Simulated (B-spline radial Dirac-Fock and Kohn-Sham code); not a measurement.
# Scattering functions of At³⁶⁺

System: the At³⁶⁺ ion in the configuration [Kr] 4d10 4f3.

Calculated with a radial finite-basis atomic code, using configuration-average Dirac-Fock orbitals. f₀ is the Fourier transform of the spherical electron density, S the Waller-Hartree incoherent function, and s = sin θ/λ. The electron scattering factor follows from the Mott-Bethe formula f_e = 0.023934 Å⁻¹·(Z − f₀)/s².

```
s (Å⁻¹)      f₀       S  f_e (Å)
      0  49.000   0.000        –
   0.05  48.932   0.052  345.297
    0.1  48.730   0.209   86.808
   0.15  48.396   0.466   38.936
    0.2  47.935   0.819   22.178
   0.25  47.352   1.261   14.417
    0.3  46.654   1.785   10.198
   0.35  45.849   2.381    7.649
    0.4  44.949   3.040    5.991
   0.45  43.962   3.752    4.850
    0.5  42.899   4.507    4.031
    0.6  40.596   6.106    2.952
    0.7  38.134   7.768    2.289
    0.8  35.603   9.437    1.847
    0.9  33.087  11.074    1.534
      1  30.657  12.657    1.301
    1.1  28.367  14.175    1.120
    1.2  26.257  15.626    0.976
    1.4  22.654  18.337    0.761
    1.6  19.877  20.821    0.609
    1.8  17.804  23.094    0.496
      2  16.250  25.155    0.411
    2.5  13.518  29.385    0.274
      3  11.272  32.513    0.196
    3.5   9.223  34.905    0.148
      4   7.553  36.823    0.116
      5   5.547  39.754    0.076
      6   4.624  41.880    0.053
```

f₀ starts at the number of electrons, 49, and has fallen to half at s ≈ 1.30 Å⁻¹. The sum of ⟨r²⟩ over the electrons is 3.675 bohr². For an ion f_e diverges as s goes to zero, because of the net charge.
